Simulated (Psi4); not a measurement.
hydrogen telluride (H2Te), singlet, geometry from GFN2-xTB (core potentials on Te).

Here is a job for Psi4.
```
memory 2 GB

molecule mol {
0 1
Te   -0.000259    0.043733    0.002038
H    -1.131393   -1.142694   -0.077054
H     1.144875   -1.131442   -0.028944
}

set {
  basis def2-svp
  reference rks
}

energy('b3lyp5')
print_variables()
```

What does this run give for the nuclear repulsion energy, dipole moment?


```json
{
 "nuclear_repulsion_energy": "15.7098 Eh",
 "dipole_moment": "0.26 D"
}
```
